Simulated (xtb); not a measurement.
The aim was a calculation of H2O2Zn (SMILES [OH][Zn][OH]), singlet, at a GFN2-xTB geometry (such geometries of metal compounds can be far from the true shape) with GFN2-xTB (xtb).

Here is a job for xtb.
```
$ xtb mol.xyz --gfn 2 --chrg 0 --uhf 0 --json

# file mol.xyz
5

Zn   -0.00043581    0.16948187    0.03107190
O     1.25323209   -0.15772531   -1.08183775
H     1.82660149    0.51561231
O    -1.25144443   -0.53747576    0.95438330
H    -1.82782845   -0.03845981    1.52920600
```

Output, abridged:

```
########################################################################
[ERROR] Program stopped due to fatal error
-2- reading geometry input 'mol.xyz' failed
-1- Error: Could not parse coordinates from xyz file
 --> mol.xyz:5:31
  |
5 | H     1.82660149    0.51561231
  |                               ^ expected real value
  |
########################################################################
```

Question: Find the mistake and give the fix.

Answer: The z coordinate of atom 3 was lost. The program stops before any SCF cycle: `-1- Error: Could not parse coordinates from xyz file`. Mend: give three coordinates.
```diff
-H     1.82660149    0.51561231
+H      1.82660149     0.51561231    -1.44172741
```
The mended run converges to -9.68372 Eh.
